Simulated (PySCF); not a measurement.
C$_{2}$H$_{3}$N, charge +1, doublet, geometry from GFN2-xTB (a state made from the parent by changing its charge; the spin is typed, not shown lowest); PBE0/6-31+G*, IEF-PCM(water) (PySCF).

A correct input:

The PySCF input:
```python
from pyscf import gto, scf, dft, solvent

mol = gto.Mole()
mol.atom = '''
    C    -1.139351    0.022070   -0.008180
    C     0.263300   -0.098708    0.029002
    N     1.398569    0.036153   -0.008276
    H    -1.505635   -0.668273   -0.789615
    H    -1.508476   -0.144114    1.020172
    H    -1.519567    1.019140   -0.297554
'''
mol.basis = '6-31+g*'
mol.charge = 1
mol.spin = 1
mol.verbose = 4
mol.build()

mf = dft.UKS(mol)
mf.xc = 'pbe0'
mf = mf.PCM()
mf.with_solvent.method = 'IEF-PCM'
mf.with_solvent.eps = 78.3553
mf.kernel()
```

It converges to -132.25513 Eh.

Edit:
```diff
 mf.with_solvent.method = 'IEF-PCM'
-mf.with_solvent.eps = 78.3553
+mf.with_solvent.eps = 1.78
 mf.kernel()
```

Q: What happens when this is run?

A: The optical dielectric constant of water was typed for the static one. The run ends without an error, but with the wrong result: -132.19180 Eh against -132.25513 Eh for the correct input (39.74 kcal/mol).

Edit:
```diff
 mf.with_solvent.method = 'IEF-PCM'
-mf.with_solvent.eps = 78.3553
+mf.with_solvent.eps = 'water'
 mf.kernel()
```

Q: What does the program do after this edit?

A: Eps was given the solvent's name. The program stops before any SCF cycle: `TypeError: unsupported operand type(s) for -: 'str' and 'float'`.
